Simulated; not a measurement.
Polarisabilities and homonuclear dispersion coefficients (atomic units). All-electron calculation, scalar-relativistic Kohn-Sham, LB94 model potential, spin-polarised, spherical densities, finite nucleus; open shells are filled with parallel spins first (spin-orbit coupling, left out, can overturn this in heavy ions); Fermi nuclear charge, rms radius of each element as measured or else 0.836 A^(1/3) + 0.57 fm. Program: a radial shooting solver on a logarithmic mesh with Libxc functionals. Response by self-consistent Sternheimer equations with the Hartree and adiabatic LDA kernel, the relativistic mass of each level held fixed and spin-orbit coupling left out. For heavy and open-shell atoms this level of theory can miss by tens of per cent. "Uncoupled" leaves out the induced potential. Quadrupole and octupole values are given only where no p, d or f shell is open.

species,configuration,alpha1 (bohr^3),"alpha1, uncoupled",alpha2 (bohr^5),alpha3 (bohr^7),C6,C8,recommended alpha1
Tm3+,[Xe] 4f12,4.640,9.003,-,-,23.74,-,-
Cu,[Ar] 3d10 4s1,29.20,42.96,208.4,2738,162.5,6158,46.5 +/- 0.5
I,[Kr] 4d10 5s2 5p5,31.32,51.05,-,-,332.5,-,32.9 +/- 1.3
Bh+,[Rn] 5f14 6d4 7s2,28.06,54.08,-,-,294.5,-,-
Ru,[Kr] 4d7 5s1,44.43,75.66,-,-,383.1,-,72 +/- 10
Pr,[Xe] 4f3 6s2,157.3,293.6,-,-,2429,-,216 +/- 20
Nb+,[Kr] 4d4,23.16,32.88,-,-,148.1,-,-
Ag,[Kr] 4d10 5s1,33.34,54.87,243.1,3499,244.7,9457,55 +/- 8
Mo,[Kr] 4d5 5s1,58.19,99.62,-,-,565.1,-,87 +/- 6

Recommended values: Schwerdtfeger and Nagle, table of static dipole polarisabilities (2023 update), measured or computed.

Run times: 9 timed runs behind this took 0.9 to 2.8 s of wall time each (median 1.5 s), on one thread (processor not recorded).
